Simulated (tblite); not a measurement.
Compound: C4H10ClSi (doublet state).
Structure used (GFN2-xTB), in Å, numbered top down from 1:
```
atom  x, y, z in Å
C1     1.7473    0.0252   -1.0293
C2     0.4393   -0.4423   -0.3909
Si3    0.7620   -1.3861    1.2353
C4    -0.4757    0.7694   -0.1704
C5    -1.8598    0.3593    0.2947
Cl6   -2.9115    1.7886    0.4883
H7     1.5559    0.5550   -1.9621
H8     2.2808    0.6999   -0.3625
H9     2.3951   -0.8215   -1.2455
H10   -0.0604   -1.1120   -1.1004
H11   -0.3310   -2.2640    1.6363
H12    1.2221   -0.5032    2.3003
H13   -0.5696    1.3283   -1.1067
H14   -0.0282    1.4396    0.5675
H15   -2.3462   -0.2924   -0.4319
H16   -1.8278   -0.1348    1.2658
```

Method: GFN2-xTB as coded in tblite; computed harmonic values from a numerical Hessian at the method's own geometry, unscaled. This tight-binding method is rough: wavenumbers can miss measured ones by several per cent, in bad cases by 10 to 20. Modes of hydrogen on silicon can be 10 to 20 % off. One conformer, not necessarily the lowest. Open shells enter through the occupations alone, without spin polarisation, and single modes of such species can be off by tens of per cent.

Harmonic wavenumbers (cm⁻¹): 64.7, 83.6, 137.0, 150.7, 217.7, 226.1, 306.2, 358.1, 392.9, 529.7, 535.8, 671.6, 741.0, 747.2, 799.6, 940.7, 979.5, 1029.7, 1068.0, 1097.7, 1109.2, 1137.9, 1231.3, 1246.8, 1285.0, 1298.7, 1336.7, 1421.9, 1447.0, 1498.7, 1504.8, 1511.0, 2289.4, 2309.1, 2916.8, 2946.9, 2970.2, 2978.2, 2980.3, 3006.0, 3024.3, 3033.2.

A = 4089, B = 980.2, C = 833.6 MHz; mass 121.024 u (most abundant isotopes); point group C1, symmetry number 1; spin multiplicity 2.

Problem. What is the zero-point energy?

Solution. Half the sum of the wavenumbers: 27780 cm⁻¹ = 79.43 kcal/mol.

Problem. Give the ideal-gas entropy at 400 K and 1 bar in the rigid-rotor, harmonic-oscillator model (classical rotation).

Solution. Translation 41.77, rotation 29.83, vibration 32.45, spin (R ln 2) 1.38: S = 105.4 cal/(mol K).

Problem. And Cp and H(400 K) − H(0)?

Solution. Cp = 40.71 cal/(mol K), of which vibrations give 32.76 (their classical limit is 42 R = 83.5); H(400 K) − H(0) = 9.97 kcal/mol without the zero-point energy, 6.79 from vibrations.

Problem. Blend soft modes into free rotors: weight 1/[1 + (100 cm⁻¹/ν̃)⁴] for the oscillator and the rest for a rotor with moment μB/(μ + B), μ = h/(8π²ν), B = 10⁻⁴⁴ kg m². What vibrational entropy results?

Solution. 30.41 cal/(mol K) in place of 32.45, which changes −T·S at 400 K by +0.81 kcal/mol.

Problem. What must be added to the electronic energy to get the Gibbs energy at 400 K and 1 bar?

Solution. ZPE + [H(400 K) − H(0)] − T·S = 79.43 + 9.97 − 42.17 = 47.23 kcal/mol.

Problem. How do the functions run with temperature in this model?

Solution. 
```
T (K)  S (cal/(mol K))  Cp (cal/(mol K))  H − H(0) (kcal/mol)  G − H(0) (kcal/mol)  ln q(vib)
  100             68.6              17.3                 1.21                -5.65       1.24
  200             83.1              25.3                 3.36               -13.27       3.44
  300             94.9              33.1                 6.27               -22.19       5.64
  500            115.3              47.4                14.38               -43.25       9.91
  800            141.0              62.0                30.98               -81.82      15.97
 1000            155.6              68.5                44.06              -111.50      19.72
```

q(vib) and H(0) count from the zero-point level.

Hindered rotation and anharmonicity are outside this model. Other conformers, if any are populated, would add a mixing term that is left out. The structure is chiral; the term R ln 2 for an equal mix with its mirror image is left out.

The GFN2-xTB harmonic vibrations run behind this (16 atoms in its input) took 0.44 s (wall time) on one thread of Arm Neoverse V2. The host was shared with other jobs, which can slow a run.
